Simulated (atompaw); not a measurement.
**oxygen: PAW (atompaw) pseudisation with LDA (PW92), scalar-relativistic reference atom.**

atompaw 4.2.0.5 input, output lines left out:

```
O 8
LDA-PW scalarrelativistic loggrid 1500 logderivrange -4 5 226
2 2 0 0 0 0
2 1 4
0 0 0
c
v
v
2
2.25 1.65 1.70 2.20
y
-0.7
n
y
0.75
n
y
0.4
n
bloechl sinc
bessel
```

(1) Estimate the cutoffs (Ry, on a coarse ladder) from which the occupation-weighted sum of valence levels, in a spherical-Bessel basis at the reference potential, stays within 10 and 1 mRy of its value at 400 Ry.

(2) What does a ghost test show?

(3) Is the overlap operator S = 1 + Σ q|β⟩⟨β| positive definite (Bessel basis up to 400 Ry)?

(4) Which valence shell sets the plane-wave cutoff?

## Answers

(1) 21 Ry and 30 Ry.

(2) No extra level below or beside the all-electron valence levels (s, p, d, f tested).

(3) Yes: its lowest eigenvalue is 0.70 (s channel).

(4) 2p: its level needs 25 Ry to come within 1 mRy, against 18 Ry for 2s.

Time and hardware: the atompaw run behind this took 2.4 s on one thread (processor not recorded).
